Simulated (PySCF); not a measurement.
The multiplicity was assumed; other spin states weren't computed.

Delta-SCF ions had no search for a lower state. Excitations are Tamm–Dancoff values on a coarser integration grid. The basis has no diffuse functions, so Rydberg states are missing or too high.

Al2N2 cluster started as a rhombus (charge 0, multiplicity 1)

These are ωB97X-D3(BJ)/def2-SVP // PBE0-D3(BJ)/def2-SVP (PySCF) values and carry that method's errors.

- HOMO = -8.52 eV
- dipole moment = 0.00 D
- LUMO = 0.33 eV
- HOMO–LUMO gap = 8.86 eV
- S1 excitation (TDA) = 2.17 eV
- S1 oscillator strength = 0.000
- T1 excitation (TDA) = 1.46 eV
- S1–T1 gap (TDA) = 0.71 eV
- vertical ionisation energy (Delta-SCF) = 8.63 eV
- total energy = -16167.36 eV
- cost = very roughly 2.3 core-minutes

```xyz
4

Al     1.9270    -0.0027     0.0100
N      0.0009     0.6289     0.0004
Al    -1.9271     0.0027    -0.0100
N     -0.0009    -0.6290    -0.0004
```
Charge 0, spin multiplicity 1.
